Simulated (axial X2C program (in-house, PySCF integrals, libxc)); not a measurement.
Potential curves of DsS, two-component

All values were computed with an in-house relativistic program for diatomic molecules. Two-component (2c) means X2C with spin–orbit coupling and atomic mean-field two-electron Coulomb and Gaunt terms. Basis: Ds dyall-cv3z [14s16p12d9f4g], S dyall-av3z [9s8p3d2f] (cores contracted in-house); Gaussian nuclei, density fitting, unrestricted open shells. Masses: Ds 281 u (mass number), S 31.972 u.

State: Ω = 0 (closed shell). Energies in eV from the fragments at the same level (Ds + S). Fits are polynomials in 1 − R0/R over 0.85 to 1.23 times the lowest point R0.

```json
{"R (Å)": "1.8053", "PBE0": "-1.5101"}
{"R (Å)": "1.8883", "PBE0": "-2.6488"}
{"R (Å)": "1.9505", "PBE0": "-3.1238"}
{"R (Å)": "2.0128", "PBE0": "-3.3607"}
{"R (Å)": "2.0750", "PBE0": "-3.4187"}
{"R (Å)": "2.1476", "PBE0": "-3.3218"}
{"R (Å)": "2.2203", "PBE0": "-3.1008"}
{"R (Å)": "2.3136", "PBE0": "-2.7019"}
{"R (Å)": "2.4278", "PBE0": "-2.1209"}
{"R (Å)": "2.5938", "PBE0": "-1.2305"}
```

The state is a single determinant with fixed occupations, the lowest that a limited PBE0 search found. The closed shell is kept restricted, so the energy runs too high when the bond is stretched far. De is counted from the lowest determinant-based energies of the atoms at the same level, without counterpoise correction. A 2c atom that is not at its ground J level misses part of its spin–orbit lowering, and De is too large by that part (0.04 eV or less for light atoms). This holds for PBE0. PBE0 can misorder states that lie within some tenths of an eV, so this need not be the ground state of the molecule. The nearest other 2c determinant of the search, Ω = 4, lies 0.22 eV up at the distance of the search. The functionals have no current-density term, which raises determinants with orbital currents, atoms included. The 2c closed shell (π1/2)² is the Ω = 0⁺ component of the spin-free π² triplet, mixed with the ¹Σ⁺ state; no single spin-free determinant represents it.

Fit the PBE0 curve near its minimum: give the equilibrium distance, the harmonic wavenumber and the well depth.

At PBE0, 2c: Re = 2.068 Å, ωe ≈ 577 cm⁻¹, De = 3.42 eV to Ds + S; Be follows as 0.137 cm⁻¹.

Time and hardware: the calculation behind this (2 atoms in its input) took 14 s of wall time on one thread of Arm Neoverse V2. The host was shared with other jobs.
